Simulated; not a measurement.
`BC(=O)N=C` + H₂ → `C=NC=O` + BH₃ at 600 K and 1 bar (hydrogenolysis of a C–B bond).

Computed with an electronic-structure code on PBE0-D4/def2-TZVP structures; ΔE is electronic, products minus reactants. CCSD(T)/CBS adds triple-zeta CCSD(T) − MP2 to the extrapolated MP2 energy (def2 sets, frozen cores). This one scheme is used for every species. One conformer a species, not always the lowest. Close contacts that the SMILES don't draw, and that count in the energies: O···B 1.66 Å in `BC(=O)N=C`.

```
    species  CCSD(T)/CBS energy (Eh)  H − E (kJ/mol)  S (J/(mol·K))
`BC(=O)N=C`               -233.10780           211.1          377.9
         H₂                 -1.17544            43.9          150.8
   `C=NC=O`               -207.73730           168.4          333.3
        BH₃                -26.55200            91.5          217.3
```

H − E and S are ideal-gas, rigid-rotor, harmonic terms from PBE0-D4/def2-TZVP, for one conformer and one mirror image of each species. For small species the MP2-based limit differs from directly extrapolated CCSD(T) by up to some mEh (0.8 for H₂); such offsets cancel only in part. 1 Eh = 2625.50 kJ/mol, R = 8.31446 J/(mol·K).

Problem. By hand: ΔE, ΔH, ΔS and ΔG.

Solution. ΔE = (-207.73730) + (-26.55200) − (-233.10780) − (-1.17544) = -0.00606 Eh = -15.9 kJ/mol. Δ(H − E) = 168.4 + 91.5 − 211.1 − 43.9 = 4.9, so ΔH = -11.0 kJ/mol. ΔS = 333.3 + 217.3 − 377.9 − 150.8 = 21.9 J/(mol·K). ΔG = -11.0 − 600 × (21.9)/1000 = -24.1 kJ/mol.

Problem. By hand: the equilibrium constant, and the temperature at which ΔG would vanish if ΔH and ΔS stayed fixed.

Solution. log₁₀ K = −ΔG/(RT ln 10) = 2.1. ΔH and −TΔS have one sign here, so there is no such temperature.

TΔS isn't small against ΔH here. A doubt of 5 kJ/mol in ΔE shifts log₁₀ K by 0.4 here. Other conformers and mirror images would add mixing entropy, several J/(mol·K) or more a flexible species. These are equilibria of isolated gas molecules and say nothing of rates. Largest T1 diagnostic: 0.018 (customary marks: 0.02 for closed shells, 0.045 for open ones).

Wall times of runs on species here (2 to 9 atoms): PBE0-D4/def2-TZVP relaxation (4 runs), 0.15 to 45 s each; PBE0-D4/def2-TZVP vibrational analysis (4 runs), 0.15 s to 1.9 min each. They ran on 2 threads of Arm Neoverse N1 or Arm Neoverse V2 (where recorded). Some hosts were shared with other jobs. The program was a development build.
